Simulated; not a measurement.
Reaction (redistribution): `OC(F)[SiH2]S` + `C[O][SnH]([CH3])[NH2]` → `N[SiH2]C(O)F` + `C[O][SnH]([CH3])[SH]`

Calculated with an electronic-structure code (gas phase, PBE0-D4/def2-TZVP geometries, no zero-point term in ΔE). CBS: MP2 limit from def2 TZ/QZ plus the TZ coupled-cluster correction, frozen cores. DFT in def2-TZVPP. B3LYP here is the variant with VWN-RPA as its local correlation; programs differ in this. Elements past krypton have def2 core potentials. For Sn outer-core shells are correlated without core-valence functions, which leaves a few kJ/mol of doubt a bond. One conformer a species, not always the lowest.

**Question.** Is it downhill or uphill in electronic energy at CCSD(T)/CBS, and by how much? (Estimate.)

**Answer.** The calculation gave: Downhill: ΔE = -60.3 kJ/mol.

**Question.** What do these levels give: r2SCAN-D4, PBE0-D4, ωB97X-V, B2PLYP, PBE, r2SCAN, B3LYP, HF/def2-TZVPP, MP2/def2-TZVPP, CCSD/def2-TZVPP, CCSD(T)/def2-TZVPP, MP2/CBS(def2)? (Best estimate.)

**Answer.** The program gave: r2SCAN-D4 -60.9, PBE0-D4 -60.2, ωB97X-V -59.6, B2PLYP -61.7, PBE -56.5, r2SCAN -60.7, B3LYP -63.1, HF/def2-TZVPP -67.9, MP2/def2-TZVPP -59.2, CCSD/def2-TZVPP -59.3, CCSD(T)/def2-TZVPP -57.8, MP2/CBS(def2) -61.7 kJ/mol.

Largest T1 diagnostic among the species: 0.013.

From PBE to PBE0 (25 % exact exchange), in def2-TZVPP and without D4, ΔE moves by −3.1 kJ/mol. In def2-TZVPP, CCSD(T) changes the Hartree–Fock value by +10.0 kJ/mol (the triples alone add +1.4 kJ/mol) and MP2 changes it by +8.6 kJ/mol.

Wall-clock times of runs on species here (10 to 14 atoms): PBE0-D4/def2-TZVPP single point (4 runs), 1.8 to 2.8 s each on 2 to 4 threads, plus one NVIDIA H100 GPU for 2 of the runs; CCSD(T)/def2-TZVPP single point (4 runs), 4.5 s to 3 min each on 2 to 4 threads, plus one NVIDIA H100 GPU for 2 of the runs. They ran on AMD EPYC 7R13 or Arm Neoverse V2. The hosts and some GPUs were shared, so the times are rough. The program was a development build.
